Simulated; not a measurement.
Spin polarisation of the 6p1 shell in the lead ion Pb+. Start: [Hg] 6p(up 0.5, down 0.5); electrons of 6p are moved from spin down to spin up, other shells keep equal spins. Method: scalar-relativistic Kohn-Sham, PBE, spin-polarised, spherical densities, point nucleus; computed with a radial shooting solver on a logarithmic mesh with Libxc functionals. Estimate the energy gained and the exchange splitting at a moment of 1 Bohr magnetons.

Answer. At moment 1 the spin-polarisation energy is -0.188 eV and the 6p exchange splitting 0.766 eV, that is 0.766 eV per Bohr magneton; E = -I m^2/4 would give I = 0.752 eV.

Run times: of two timed runs behind this, the shorter took 0.35 s of wall time and the longer 0.36 s, on one thread (processor not recorded).
